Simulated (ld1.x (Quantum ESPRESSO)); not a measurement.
## strontium (Sr): PAW pseudisation with PBE, fully relativistic reference atom.

ld1.x (Quantum ESPRESSO) 7.5 was run on this input:

```
&input
   title='Sr', zed=38., rel=2, dft='PBE', iswitch=3,
   config='[Kr] 4d0 5s0 5p0', rel_dist='average',
   nld=5, rlderiv=3.75, eminld=-6.0, emaxld=5.0, deld=0.02
 /
 &inputp
   pseudotype=3, lpaw=.true., tm=.true., lloc=-2, rcloc=2.85,
   nlcc=.true., new_core_ps=.true., rcore=1.90,
   which_augfun='PSQ', rmatch_augfun_nc=.true.,
   file_pseudopw='Sr.UPF', file_wfcaegen='ae.wfc', file_wfcncgen='nc.wfc', file_beta='beta', file_chi='chi', file_wfcusgen='us.wfc'
 /
6
4S  1  0   2.00   0.00  2.15  2.55  0.0
5S  2  0   0.00   0.00  2.15  2.55  0.0
4P  2  1   6.00   0.00  2.00  2.35  0.0
5P  3  1   0.00   0.00  2.00  2.35  0.0
4D  3  2   0.00   0.00  3.25  3.45  0.0
4D  3  2   0.00   0.15  3.25  3.45  0.0
 &test
   configts(1)='4s2 4p6 4d0 5s0 5p0'
 /
```

Command:

```bash
ld1.x < Sr.in > Sr.out
```

Resulting log (shortened: banner, matrices, multipoles, cross overlaps and the repeated all-electron block are left out):

```
Program LD1 v.7.5
     --------------------------- All-electron run ----------------------------

     Sr
     dirac relativistic calculation

     atomic number is 38.00
     dft =PBE   lsd =0 sic =0 latt =0  beta=0.20 tr2=1.0E-14
     Exchange-correlation= PBE
                           (   1   4   3   4   0   0   0)
     mesh =1221 r(mesh) = 100.72700 a.u. xmin = -7.00 dx = 0.01250
     1 Ry =  13.60569312 eV, c = 137.03599908

     n l j   nl                  e(Ry)          e(Ha)          e(eV)
     Spin orbit split results
     1 0 0.5 1S 1( 2.00)     -1171.9442      -585.9721    -15945.1125
     2 0 0.5 2S 1( 2.00)      -159.5581       -79.7790     -2170.8979
     2 1 0.5 2P 1( 2.00)      -145.2961       -72.6481     -1976.8543
     2 1 1.5 2P 1( 4.00)      -140.2681       -70.1341     -1908.4453
     3 0 0.5 3S 1( 2.00)       -25.5533       -12.7767      -347.6706
     3 1 0.5 3P 1( 2.00)       -20.3745       -10.1873      -277.2094
     3 1 1.5 3P 1( 4.00)       -19.6036        -9.8018      -266.7207
     4 0 0.5 4S 1( 2.00)        -4.0208        -2.0104       -54.7056
     4 1 0.5 4P 1( 2.00)        -2.7423        -1.3711       -37.3106
     4 1 1.5 4P 1( 4.00)        -2.6554        -1.3277       -36.1282
     3 2 1.5 3D 1( 4.00)       -10.5169        -5.2585      -143.0903
     3 2 2.5 3D 1( 6.00)       -10.3824        -5.1912      -141.2597
     4 2 1.5 4D 1( 0.00)        -0.9805        -0.4903       -13.3410
     4 2 2.5 4D 1( 0.00)        -0.9743        -0.4872       -13.2564
     5 0 0.5 5S 1( 0.00)        -0.9992        -0.4996       -13.5953
     5 1 0.5 5P 1( 0.00)        -0.7295        -0.3648        -9.9260
     5 1 1.5 5P 1( 0.00)        -0.7169        -0.3584        -9.7533
     Averaged results
     1 0     1S 1( 2.00)     -1171.9442      -585.9721    -15945.1125
     2 0     2S 1( 2.00)      -159.5581       -79.7790     -2170.8979
     2 1     2P 1( 6.00)      -141.9441       -70.9721     -1931.2483
     3 0     3S 1( 2.00)       -25.5533       -12.7767      -347.6706
     3 1     3P 1( 6.00)       -19.8606        -9.9303      -270.2169
     4 0     4S 1( 2.00)        -4.0208        -2.0104       -54.7056
     4 1     4P 1( 6.00)        -2.6843        -1.3422       -36.5223
     3 2     3D 1(10.00)       -10.4362        -5.2181      -141.9919
     4 2     4D 1( 0.00)        -0.9768        -0.4884       -13.2902
     5 0     5S 1( 0.00)        -0.9992        -0.4996       -13.5953
     5 1     5P 1( 0.00)        -0.7211        -0.3605        -9.8109

     final scf error:  6.6E-15 reached in  30 iterations

     Etot =   -6358.358677 Ry,   -3179.179338 Ha,  -86509.876922 eV

     Ekin =    6549.776625 Ry,    3274.888313 Ha,   89114.250788 eV
     Encl =  -15306.845685 Ry,   -7653.422843 Ha, -208260.245074 eV
     Eh   =    2608.266879 Ry,    1304.133439 Ha,   35487.278733 eV
     Exc  =    -209.556495 Ry,    -104.778248 Ha,   -2851.161369 eV

     normalization and overlap integrals

     s(1S/1S) =  1.000000  <r> =   0.0392  <r2> =    0.0021  r(max) =   0.0257
     s(2S/2S) =  1.000000  <r> =   0.1722  <r2> =    0.0350  r(max) =   0.1459
     s(2P/2P) =  1.000000  <r> =   0.1475  <r2> =    0.0267  r(max) =   0.1136
     s(2P/2P) =  1.000000  <r> =   0.1517  <r2> =    0.0281  r(max) =   0.1165
     s(3S/3S) =  1.000000  <r> =   0.4918  <r2> =    0.2778  r(max) =   0.4382
     s(3P/3P) =  1.000000  <r> =   0.4913  <r2> =    0.2820  r(max) =   0.4274
     s(3P/3P) =  1.000000  <r> =   0.5017  <r2> =    0.2940  r(max) =   0.4328
     s(4S/4S) =  1.000000  <r> =   1.3521  <r2> =    2.0756  r(max) =   1.1911
     s(4P/4P) =  1.000000  <r> =   1.5275  <r2> =    2.6788  r(max) =   1.3001
     s(4P/4P) =  1.000000  <r> =   1.5589  <r2> =    2.7898  r(max) =   1.3330
     s(3D/3D) =  1.000000  <r> =   0.4960  <r2> =    0.3001  r(max) =   0.3772
     s(3D/3D) =  1.000000  <r> =   0.4997  <r2> =    0.3044  r(max) =   0.3772
     s(4D/4D) =  1.000000  <r> =   2.4222  <r2> =    6.9560  r(max) =   1.8916
     s(4D/4D) =  1.000000  <r> =   2.4371  <r2> =    7.0391  r(max) =   1.8916
     s(5S/5S) =  1.000000  <r> =   3.4985  <r2> =   13.7153  r(max) =   3.1976
     s(5P/5P) =  1.000000  <r> =   4.1459  <r2> =   19.3453  r(max) =   3.7619
     s(5P/5P) =  1.000000  <r> =   4.2071  <r2> =   19.9200  r(max) =   3.8092

     ------------------------ End of All-electron run ------------------------

     --------------------- Generating PAW atomic setup --------------------

      Generating local potential from pseudized AE potential:
      Matching radius rcloc =   2.8500
      Enforcing V''(0)=0 (lloc=-2)

      Local pseudo, rcloc= 2.822 Estimated cut-off energy=     3.90 Ry

      Computing core charge for nlcc:

       r > 1.92 : true rho core
      Core charge pseudized with two Bessel functions
      Integrated core pseudo-charge :   0.24

     Fully relativistic calculation: |psi|^2

     Wfc 4S LC norm =  0.99981700 SC norm =  0.00018300 missing  0.00000000
     Speed at rcutus      0.332 a.u.,  v/c =  0.002423,  (v/c)^2 = -0.00000587

     Wfc 5S LC norm =  0.99996501 SC norm =  0.00003345 missing  0.00000154
     Speed at rcutus      0.564 a.u.,  v/c =  0.004115,  (v/c)^2 =  0.00001693

     Wfc 4P LC norm =  0.99985527 SC norm =  0.00014472 missing  0.00000001
     Speed at rcutus      0.279 a.u.,  v/c =  0.002033,  (v/c)^2 = -0.00000413

     Wfc 4P LC norm =  0.99986031 SC norm =  0.00013966 missing  0.00000003
     Speed at rcutus      0.258 a.u.,  v/c =  0.001880,  (v/c)^2 = -0.00000353

     Wfc 5P LC norm =  0.99997324 SC norm =  0.00002652 missing  0.00000024
     Speed at rcutus      0.349 a.u.,  v/c =  0.002544,  (v/c)^2 =  0.00000647

     Wfc 5P LC norm =  0.99997377 SC norm =  0.00002327 missing  0.00000296
     Speed at rcutus      0.322 a.u.,  v/c =  0.002351,  (v/c)^2 =  0.00000553

     Wfc 4D LC norm =  0.99993945 SC norm =  0.00006050 missing  0.00000005
     Speed at rcutus      0.281 a.u.,  v/c =  0.002047,  (v/c)^2 =  0.00000419

     Wfc 4D LC norm =  0.99994014 SC norm =  0.00005873 missing  0.00000113
     Speed at rcutus      0.285 a.u.,  v/c =  0.002077,  (v/c)^2 =  0.00000431
      Wfc-us  4S rcutus= 2.553  Estimated cut-off energy=     8.72 Ry
      Wfc-us  5S rcutus= 2.553  Estimated cut-off energy=    18.05 Ry
      Wfc-us  4P rcutus= 2.369  Estimated cut-off energy=    15.07 Ry
      Wfc-us  4P rcutus= 2.369  Estimated cut-off energy=    15.01 Ry
      Wfc-us  5P rcutus= 2.369  Estimated cut-off energy=    28.14 Ry
      Wfc-us  5P rcutus= 2.369  Estimated cut-off energy=    27.89 Ry
      Wfc-us  4D rcutus= 3.447  Estimated cut-off energy=     9.93 Ry
      Wfc-us  4D rcutus= 3.447  Estimated cut-off energy=     9.92 Ry
      Wfc-us  4D rcutus= 3.447  Estimated cut-off energy=     8.40 Ry
      Wfc-us  4D rcutus= 3.447  Estimated cut-off energy=     8.38 Ry

     Required augmentation: PSQ   radius:    3.450000

     Q pseudized with Bessel functions
     Expected ecutrho=     108.8549 due to l1=  1   l2=  2

     Estimated PAW energy = -259.194266 Ryd

     ------------------- End of pseudopotential generation -------------------

     Computing logarithmic derivative in   3.73850
     Computing logarithmic derivative in   3.73850
     Computing the partial wave expansion
     R is outside the sphere for l=    0 j= 0.50
     R is outside the sphere for l=    0 j= 0.50
     R is outside the sphere for l=    1 j= 0.50
     R is outside the sphere for l=    1 j= 0.50
     R is outside the sphere for l=    1 j= 1.50
     R is outside the sphere for l=    1 j= 1.50
     R is outside the sphere for l=    2 j= 1.50
     R is outside the sphere for l=    2 j= 1.50
     R is outside the sphere for l=    2 j= 2.50
     R is outside the sphere for l=    2 j= 2.50

     ---------------------- Testing the pseudopotential ----------------------

     Sr
     dirac relativistic calculation

     atomic number is 38.00   valence charge is 10.00
     dft = SLA  PW   PBX  PBC   lsd =0 sic =0 latt =0  beta=0.20 tr2=1.0E-14
     mesh =1221 r(mesh) = 100.72700 xmin = -7.00 dx = 0.01250

     n l  j  nl             e AE (Ry)       e PS (Ry)    De AE-PS (Ry)
     1 0 0.5 4S   1( 2.00)       -4.02079       -4.02079       -0.00000
     2 1 0.5 4P   1( 2.00)       -2.74228       -2.74228       -0.00000
     2 1 1.5 4P   1( 4.00)       -2.65537       -2.65537       -0.00000
     3 2 1.5 4D   1( 0.00)       -0.98055       -0.98055       -0.00000
     3 2 2.5 4D   1( 0.00)       -0.97433       -0.97433       -0.00000
     2 0 0.5 5S   1( 0.00)       -0.99923       -0.99923        0.00000
     3 1 0.5 5P   1( 0.00)       -0.72955       -0.72954       -0.00000
     3 1 1.5 5P   1( 0.00)       -0.71685       -0.71685       -0.00000

     eps = 1.2E-15  iter =  3

     Etot =   -6358.358677 Ry,   -3179.179338 Ha,  -86509.876922 eV
     Etotps =  -259.194264 Ry,    -129.597132 Ha,   -3526.517618 eV

     Ekin =      92.780645 Ry,      46.390323 Ha,    1262.344986 eV
     Encl =    -180.906348 Ry,     -90.453174 Ha,   -2461.356260 eV
     Ehrt =      38.487937 Ry,      19.243968 Ha,     523.655055 eV
     Ecxc =    -209.556498 Ry,    -104.778249 Ha,   -2851.161400 eV
     (Ecc =      -0.125501 Ry,      -0.062750 Ha,      -1.707522 eV)

     ---------------------- End of pseudopotential test ----------------------
```

Generation and configuration tests took about 3 s on one core of a shared server CPU.

Transferability test of the new file with ld1.x, input:

```
&input
   title='Sr', zed=38., rel=2, dft='PBE', iswitch=2,
   config='[Kr] 4d0 5s0 5p0', rel_dist='average'
 /
 &test
   file_pseudo='Sr.UPF', nconf=8,
   configts(1)='4s2 4p6 4d0 5s0 5p0',
   configts(2)='4s2 4p6 4d0 5s2 5p0',
   configts(3)='4s2 4p6 4d0 5s1 5p0',
   configts(4)='4s2 4p6 4d0 5s1.5 5p0',
   configts(5)='4s2 4p6 4d0 5s1 5p1',
   configts(6)='4s2 4p6 4d1 5s0 5p0',
   configts(7)='4s1 4p6 4d0 5s2 5p0',
   configts(8)='4s2 4p6 4d0 5s0 5p1'
 /
```

```bash
ld1.x < Sr.test.in > Sr.test.out
```

Pseudopotential blocks of its output, shortened (energy terms left out; the distinct warnings before each block abridged to one line each):

```
     ---------------------- Testing the pseudopotential ----------------------

     n l  j  nl             e AE (Ry)       e PS (Ry)    De AE-PS (Ry)
     1 0 0.5 4S   1( 2.00)       -4.02079       -4.02079       -0.00000
     2 1 0.5 4P   1( 2.00)       -2.74228       -2.74228       -0.00000
     2 1 1.5 4P   1( 4.00)       -2.65537       -2.65537       -0.00000
     3 2 1.5 4D   1( 0.00)       -0.98055       -0.98055       -0.00000
     3 2 2.5 4D   1( 0.00)       -0.97433       -0.97433       -0.00000
     2 0 0.5 5S   1( 0.00)       -0.99923       -0.99923        0.00000
     3 1 0.5 5P   1( 0.00)       -0.72955       -0.72954       -0.00000
     3 1 1.5 5P   1( 0.00)       -0.71685       -0.71685       -0.00000

     eps = 1.2E-15  iter =  3

     Etot =   -6358.358677 Ry,   -3179.179338 Ha,  -86509.876922 eV
     Etotps =  -259.194264 Ry,    -129.597132 Ha,   -3526.517618 eV

     ---------------------- End of pseudopotential test ----------------------

          ---------------------- Testing the pseudopotential ----------------------

     n l  j  nl             e AE (Ry)       e PS (Ry)    De AE-PS (Ry)
     1 0 0.5 4S   1( 2.00)       -3.00488       -3.00504        0.00016
     2 1 0.5 4P   1( 2.00)       -1.73479       -1.73494        0.00015
     2 1 1.5 4P   1( 4.00)       -1.64953       -1.64975        0.00022
     3 2 1.5 4D   1( 0.00)       -0.09629       -0.09621       -0.00008
     3 2 2.5 4D   1( 0.00)       -0.09289       -0.09281       -0.00008
     2 0 0.5 5S   1( 2.00)       -0.25913       -0.25916        0.00003
     3 1 0.5 5P   1( 0.00)       -0.09750       -0.09748       -0.00002
     3 1 1.5 5P   1( 0.00)       -0.09294       -0.09292       -0.00002

     eps = 6.0E-15  iter = 13

     Etot =   -6359.600133 Ry,   -3179.800067 Ha,  -86526.767798 eV
     Etotps =  -260.435749 Ry,    -130.217875 Ha,   -3543.408882 eV
     dEtot_ae =      -1.241456 Ry
     dEtot_ps =      -1.241485 Ry,   Delta E=       0.000029 Ry

     ---------------------- End of pseudopotential test ----------------------

          ---------------------- Testing the pseudopotential ----------------------

     n l  j  nl             e AE (Ry)       e PS (Ry)    De AE-PS (Ry)
     1 0 0.5 4S   1( 2.00)       -3.47015       -3.47020        0.00005
     2 1 0.5 4P   1( 2.00)       -2.19750       -2.19756        0.00006
     2 1 1.5 4P   1( 4.00)       -2.11172       -2.11181        0.00009
     3 2 1.5 4D   1( 0.00)       -0.50197       -0.50194       -0.00002
     3 2 2.5 4D   1( 0.00)       -0.49712       -0.49710       -0.00002
     2 0 0.5 5S   1( 1.00)       -0.61349       -0.61351        0.00002
     3 1 0.5 5P   1( 0.00)       -0.40390       -0.40389       -0.00001
     3 1 1.5 5P   1( 0.00)       -0.39600       -0.39599       -0.00001

     eps = 3.3E-16  iter = 10

     Etot =   -6359.167607 Ry,   -3179.583804 Ha,  -86520.882984 eV
     Etotps =  -260.003198 Ry,    -130.001599 Ha,   -3537.523721 eV
     dEtot_ae =      -0.808931 Ry
     dEtot_ps =      -0.808934 Ry,   Delta E=       0.000003 Ry

     ---------------------- End of pseudopotential test ----------------------

          ---------------------- Testing the pseudopotential ----------------------

     n l  j  nl             e AE (Ry)       e PS (Ry)    De AE-PS (Ry)
     1 0 0.5 4S   1( 2.00)       -3.22570       -3.22582        0.00012
     2 1 0.5 4P   1( 2.00)       -1.95465       -1.95476        0.00012
     2 1 1.5 4P   1( 4.00)       -1.86919       -1.86935        0.00017
     3 2 1.5 4D   1( 0.00)       -0.28850       -0.28846       -0.00004
     3 2 2.5 4D   1( 0.00)       -0.28434       -0.28430       -0.00004
     2 0 0.5 5S   1( 1.50)       -0.43066       -0.43069        0.00003
     3 1 0.5 5P   1( 0.00)       -0.24472       -0.24470       -0.00002
     3 1 1.5 5P   1( 0.00)       -0.23849       -0.23848       -0.00001

     eps = 2.9E-15  iter = 10

     Etot =   -6359.428222 Ry,   -3179.714111 Ha,  -86524.428822 eV
     Etotps =  -260.263826 Ry,    -130.131913 Ha,   -3541.069751 eV
     dEtot_ae =      -1.069545 Ry
     dEtot_ps =      -1.069562 Ry,   Delta E=       0.000017 Ry

     ---------------------- End of pseudopotential test ----------------------

          ---------------------- Testing the pseudopotential ----------------------

     n l  j  nl             e AE (Ry)       e PS (Ry)    De AE-PS (Ry)
     1 0 0.5 4S   1( 2.00)       -3.10206       -3.10201       -0.00005
     2 1 0.5 4P   1( 2.00)       -1.83018       -1.83017       -0.00001
     2 1 1.5 4P   1( 4.00)       -1.74456       -1.74459        0.00003
     3 2 1.5 4D   1( 0.00)       -0.16195       -0.16189       -0.00005
     3 2 2.5 4D   1( 0.00)       -0.15796       -0.15790       -0.00005
     2 0 0.5 5S   1( 1.00)       -0.30719       -0.30721        0.00002
     3 1 0.5 5P   1( 0.33)       -0.13756       -0.13755       -0.00001
     3 1 1.5 5P   1( 0.67)       -0.13253       -0.13252       -0.00001

     eps = 9.0E-15  iter = 16

     Etot =   -6359.431248 Ry,   -3179.715624 Ha,  -86524.470002 eV
     Etotps =  -260.266826 Ry,    -130.133413 Ha,   -3541.110564 eV
     dEtot_ae =      -1.072572 Ry
     dEtot_ps =      -1.072562 Ry,   Delta E=      -0.000010 Ry

     ---------------------- End of pseudopotential test ----------------------

          ---------------------- Testing the pseudopotential ----------------------

     n l  j  nl             e AE (Ry)       e PS (Ry)    De AE-PS (Ry)
     1 0 0.5 4S   1( 2.00)       -3.31916       -3.31948        0.00032
     2 1 0.5 4P   1( 2.00)       -2.05572       -2.05592        0.00020
     2 1 1.5 4P   1( 4.00)       -1.97159       -1.97178        0.00019
     3 2 1.5 4D   1( 0.40)       -0.41169       -0.41162       -0.00007
     3 2 2.5 4D   1( 0.60)       -0.40761       -0.40754       -0.00007
     2 0 0.5 5S   1( 0.00)       -0.55268       -0.55253       -0.00015
     3 1 0.5 5P   1( 0.00)       -0.35797       -0.35786       -0.00011
     3 1 1.5 5P   1( 0.00)       -0.35111       -0.35100       -0.00010

     eps = 3.1E-16  iter = 12

     Etot =   -6359.037907 Ry,   -3179.518953 Ha,  -86519.118319 eV
     Etotps =  -259.873520 Ry,    -129.936760 Ha,   -3535.759370 eV
     dEtot_ae =      -0.679230 Ry
     dEtot_ps =      -0.679256 Ry,   Delta E=       0.000026 Ry

     ---------------------- End of pseudopotential test ----------------------

          Warning: n=1, l=0 expected 0 nodes, found 1
     Warning: n=2, l=1 expected 0 nodes, found 1
     ---------------------- Testing the pseudopotential ----------------------

     n l  j  nl             e AE (Ry)       e PS (Ry)    De AE-PS (Ry)
     1 0 0.5 4S   1( 1.00)       -3.92581       -3.92514       -0.00067
     2 1 0.5 4P   1( 2.00)       -2.61062       -2.60990       -0.00072
     2 1 1.5 4P   1( 4.00)       -2.51716       -2.51604       -0.00112
     3 2 1.5 4D   1( 0.00)       -0.74664       -0.74473       -0.00191
     3 2 2.5 4D   1( 0.00)       -0.73931       -0.73742       -0.00190
     2 0 0.5 5S   1( 2.00)       -0.73903       -0.73898       -0.00005
     3 1 0.5 5P   1( 0.00)       -0.48948       -0.48973        0.00025
     3 1 1.5 5P   1( 0.00)       -0.47884       -0.47902        0.00019

     eps = 3.4E-15  iter = 17

     Etot =   -6356.144805 Ry,   -3178.072402 Ha,  -86479.755662 eV
     Etotps =  -256.980142 Ry,    -128.490071 Ha,   -3496.392945 eV
     dEtot_ae =       2.213872 Ry
     dEtot_ps =       2.214123 Ry,   Delta E=      -0.000251 Ry

     ---------------------- End of pseudopotential test ----------------------

          ---------------------- Testing the pseudopotential ----------------------

     n l  j  nl             e AE (Ry)       e PS (Ry)    De AE-PS (Ry)
     1 0 0.5 4S   1( 2.00)       -3.56139       -3.56120       -0.00020
     2 1 0.5 4P   1( 2.00)       -2.28630       -2.28617       -0.00013
     2 1 1.5 4P   1( 4.00)       -2.20005       -2.19993       -0.00012
     3 2 1.5 4D   1( 0.00)       -0.56763       -0.56759       -0.00004
     3 2 2.5 4D   1( 0.00)       -0.56242       -0.56238       -0.00004
     2 0 0.5 5S   1( 0.00)       -0.66091       -0.66090       -0.00001
     3 1 0.5 5P   1( 0.33)       -0.44989       -0.44988       -0.00001
     3 1 1.5 5P   1( 0.67)       -0.44196       -0.44194       -0.00001

     eps = 7.7E-15  iter = 11

     Etot =   -6358.951884 Ry,   -3179.475942 Ha,  -86517.947911 eV
     Etotps =  -259.787459 Ry,    -129.893729 Ha,   -3534.588440 eV
     dEtot_ae =      -0.593207 Ry
     dEtot_ps =      -0.593194 Ry,   Delta E=      -0.000012 Ry

     ---------------------- End of pseudopotential test ----------------------
```
